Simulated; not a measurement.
`C=N[SiH](N)[SiH3]` + `BO[SiH2]Br` → `BO[SiH](N)[SiH3]` + `C=N[SiH2]Br`  (redistribution)

Computed with an electronic-structure code on PBE0-D4/def2-TZVP structures; ΔE is electronic, products minus reactants. CBS: MP2 limit from def2 TZ/QZ plus the TZ coupled-cluster correction, frozen cores. Functionals use def2-TZVPP. B3LYP here is the variant with VWN-RPA as its local correlation; programs differ in this. For Br outer-core shells are correlated without core-valence functions, which leaves a few kJ/mol of doubt a bond. Scalar relativity is left out up to krypton. Each species was taken in one conformer, which may not be the lowest.

| level | ΔE (kJ/mol) | difference from CCSD(T)/CBS |
| --- | --- | --- |
| r2SCAN-D4 | -5.9 | -0.7 |
| B3LYP-D4 | -5.2 | 0.0 |
| ωB97X-V | -6.0 | -0.8 |
| ωB97M-V | -6.7 | -1.5 |
| B2PLYP | -4.1 | 1.1 |
| r2SCAN | -5.8 | -0.6 |
| PBE0 | -5.5 | -0.3 |
| B3LYP | -3.8 | 1.4 |
| HF/def2-TZVPP | -1.4 | 3.8 |
| MP2/def2-TZVPP | -4.3 | 0.9 |
| CCSD/def2-TZVPP | -4.3 | 0.9 |
| CCSD(T)/def2-TZVPP | -4.9 | 0.3 |
| HF/def2-QZVPP | -1.3 | 3.9 |
| MP2/def2-QZVPP | -4.5 | 0.7 |
| HF/CBS(def2) | -1.3 | 3.9 |
| CCSD/CBS(def2) | -4.6 | 0.6 |
| CCSD(T)/CBS | -5.2 | 0 |

Largest T1 diagnostic among the species: 0.013.

CCSD(T)/CBS has its own doubt, a few kJ/mol and more with outer-core shells, so smaller differences from it don't rank the levels.

Wall times of runs on species here (8 to 13 atoms): PBE0-D4/def2-TZVPP single point (4 runs), 1.9 to 4.5 s each; B97M-V/def2-TZVPP single point (2 runs), 7 to 7.5 s each; MP2/def2-QZVPP single point (4 runs), 11 to 34 s each; CCSD(T)/def2-TZVPP single point (4 runs), 58 s to 4.7 min each. They ran on 4 threads of Arm Neoverse V1 or Arm Neoverse V2. The hosts were shared with other jobs. The program was a development build.
